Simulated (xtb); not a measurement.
Species: C₂H₄N₂, SMILES `NC#CN` (charge 0, multiplicity 1).

Give a relaxed geometry from GFN2-xTB (xtb).

Several could match; the one computed here: the end point of this relaxation (other conformers can exist; outside a Z-matrix the atoms follow the SMILES, hydrogens last).
Bonded distances (Å): N1–C2 1.352, N1–H5 1.013, N1–H6 1.013, C2–C3 1.203, C3–N4 1.352, N4–H7 1.013, N4–H8 1.013. Bond angles (°): C2–N1–H5 113.6, C2–N1–H6 113.7, H5–N1–H6 111.8, N1–C2–C3 175.6, C2–C3–N4 175.7, C3–N4–H7 113.6, C3–N4–H8 113.7, H7–N4–H8 111.8.
